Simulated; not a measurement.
Reactions of CH8OSiSn (`[CH3][SnH2][SiH2]O`).

Computed with an electronic-structure code on PBE0-D4/def2-TZVP structures; ΔE is electronic, products minus reactants. CCSD(T)/CBS is the MP2 limit (def2-TZVPP, def2-QZVPP) plus CCSD(T) − MP2 in def2-TZVPP, frozen cores. This one scheme is used for every species. Functionals use def2-TZVPP. B3LYP here is the variant with VWN-RPA as its local correlation; programs differ in this. Elements past krypton have def2 core potentials. For Se, Sn outer-core shells are correlated without core-valence functions, which leaves a few kJ/mol of doubt a bond. Scalar relativity is left out up to krypton. Each species was taken in one conformer, which may not be the lowest.

```tsv
reaction	B2PLYP (kcal/mol)	HF/CBS(def2) (kcal/mol)	ωB97X-V (kcal/mol)	B3LYP-D4 (kcal/mol)
`[CH3][SnH2][SiH2]O` + NH₃ → `[CH3][SnH2][SiH2]N` + H₂O	10.6	11.6	10.2	10.1
`[CH3][SnH2][SiH2]O` + H₂ → `[CH3][SnH3]` + silanol	-2.1	-8.5	-1.6	-0.2
`[CH3][SnH2][SiH2]O` + `[NH2][ZnH]` → `O[SiH2][NH][ZnH]` + `[CH3][SnH3]`	-17.8	-22.7	-18.3	-16.8
`[CH3][SnH2][SiH2]O` + `O[Si](F)(Cl)Cl` → `O[SiH2]O[Si](F)(Cl)Cl` + `[CH3][SnH3]`	-28.4	-34.7	-28.0	-28.1
`[CH3][SnH2][SiH2]O` + H₂Se → `O[SiH2][SeH]` + `[CH3][SnH3]`	-12.9	-14.7	-12.8	-11.9
`[CH3][SnH2][SiH2]O` + H₂O → `O[SiH2][SnH2][OH]` + CH₄	-10.1	-11.4	-9.6	-10.2
`[CH3][SnH2][SiH2]O` + `C=N` → `C=[N][SnH2][CH3]` + silanol	4.1	2.5	5.1	5.3
`[CH3][SnH2][SiH2]O` + `N[SiH2]N` → `N[SiH2]N[SiH2]O` + `[CH3][SnH3]`	-14.9	-18.1	-15.0	-14.2
`[CH3][SnH2][SiH2]O` + SiH₄ → `O[SiH2][SnH2][SiH3]` + CH₄	-12.8	-11.7	-13.0	-13.9
`[CH3][SnH2][SiH2]O` + CH₃SH → `C[S][SnH2][CH3]` + silanol	-10.3	-12.4	-9.9	-9.9
```

(1) Give the CCSD(T)/CBS values in the same order. (An estimate is asked.)

Largest T1 diagnostic: 0.016, for `[NH2][ZnH]`.

Results:

(1) The program gave: 9.4, 0.3, -17.5, -27.2, -12.3, -7.7, 4.9, -14.2, -12.9, -10.9 kcal/mol.

Wall-clock times of runs on species here (2 to 13 atoms): PBE0-D4/def2-TZVPP single point (23 runs), 0.05 to 7.5 s each on 2 to 4 threads, plus one NVIDIA H100 GPU for one of the runs; MP2/def2-QZVPP single point (12 runs), 4.3 to 30 s each on 2 to 4 threads, plus one NVIDIA H100 GPU for one of the runs. They ran on various AMD EPYC, Arm Neoverse and Intel Xeon processors (where recorded). Some hosts and some GPUs were shared, so the times are rough. The program was a development build.
